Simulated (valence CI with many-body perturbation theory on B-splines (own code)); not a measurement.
Lv CIV: what the settings do

Calculated by relativistic CI+MBPT: three valence electrons over a frozen Dirac-Fock core [Ne], a basis of 6 s, 6 p, 5 d, 3 f, 1 g functions for each j, with the one-electron correlation potential Σ1, the two-electron term Σ2, the three-electron term Σ3, Breit, model QED; selected CI, second order for the rest, scaled by the run's own slope (own B-spline code, finite nucleus).

The last digits are not significant, and no measured levels were compared; by estimate large intervals hold to a few tenths of a per cent, small ones and those within an open d or f shell to about a per cent. The start configuration was taken from a lighter ion of the sequence.

The reference run has the lowest level (3s^2 3p1/2) J=1/2 and an ionisation energy of 21684.2 eV. Its largest variational space holds 2895 state functions.

Levels are named by their leading jj configuration (3d3/2^4 stands for four electrons in 3d with j = 3/2), which in mixed levels can hold well under half, so a name can repeat and another be missing. Letters in brackets count levels of one name in rising energy.

Reference levels: (3s 3p1/2^2) J=1/2 328.7, (3s^2 3p3/2) J=3/2 3721.9, (3s 3p1/2 3p3/2) J=3/2 [a] 3988.4, (3s 3p1/2 3p3/2) J=5/2 4021.7, (3s 3p1/2 3p3/2) J=3/2 [b] 4050.9, (3s 3p1/2 3p3/2) J=1/2 4075.7, (3s^2 3d3/2) J=3/2 4147.3, (3s 3p1/2 3d3/2) J=3/2 [a] 4354.7, (3p1/2^2 3p3/2) J=3/2 4388.2, (3s 3p1/2 3d3/2) J=5/2 4393.5, (3s 3p1/2 3d3/2) J=1/2 4450.8, (3s 3p1/2 3d3/2) J=3/2 [b] 4474.6 eV.

Rank these changes by the mean size of the shift of these levels, smallest first.
A. highest l with Σ1, explicit Σ2 and valence Breit (higher l get mean screening factors) 3 → 0
B. box radius (bohr) 0.81046 → 0.37
C. Breit term on → off; QED terms on → off
D. correlating orbitals by l 3 3 3 2 1 → 1 2 4 4 3; highest l in the core sums 6 → 5

B (630 cm⁻¹), D (1600 cm⁻¹), A (27000 cm⁻¹), C (310000 cm⁻¹).

Run times: 5 timed runs behind this took 4 to 9.1 s of wall time each (median 7.7 s), on one thread of Arm Neoverse V2. The hosts were shared with other jobs.
